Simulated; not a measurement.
Reactions of CH4TeZn (`[CH3][Zn][TeH]`).

Calculated with an electronic-structure code (gas phase, PBE0-D4/def2-TZVP geometries, no zero-point term in ΔE). CCSD(T)/CBS is the MP2 limit (def2-TZVPP, def2-QZVPP) plus CCSD(T) − MP2 in def2-TZVPP, frozen cores. This one scheme is used for every species. Elements past krypton have def2 core potentials. For Te outer-core shells are correlated without core-valence functions, which leaves a few kJ/mol of doubt a bond. Scalar relativity is left out up to krypton. One conformer a species, not always the lowest.

(1) Order these by ΔE at CCSD(T)/CBS, lowest first. (Best estimate.)
A. `[CH3][Zn][TeH]` + `BCC(O)[SiH3]` → `OC([SiH3])[TeH]` + `B[CH2][Zn][CH3]`
B. `[CH3][Zn][TeH]` + `OC=S` → `OC(=S)[TeH]` + `[CH3][ZnH]`
C. `[CH3][Zn][TeH]` + NH₃ → `[CH3][Zn][NH2]` + H₂Te
D. `[CH3][Zn][TeH]` + `[CH3][AlH2]` → `[CH3][AlH][TeH]` + `[CH3][ZnH]`
E. `[CH3][Zn][TeH]` + `CC(O)CO` → `[CH3][Zn][Te]C` + `OCCO`
F. `[CH3][Zn][TeH]` + `C=O` → `O=C[TeH]` + `[CH3][ZnH]`

Largest T1 diagnostic: 0.018, for `OC=S`.

Results:

(1) D (+1.3 kJ/mol), E (+22.6 kJ/mol), A (+78.4 kJ/mol), C (+112.7 kJ/mol), F (+136.4 kJ/mol), B (+161.2 kJ/mol).

Wall times of runs on species here (3 to 14 atoms): PBE0-D4/def2-TZVPP single point (17 runs), 0.25 to 4.5 s each; PBE0-D4/def2-TZVP vibrational analysis (13 runs), 1.5 s to 2.5 min each. They ran on 2 to 4 threads of various AMD EPYC, Arm Neoverse and Intel Xeon processors (where recorded). Some hosts were shared, so the times are rough. The program was a development build.
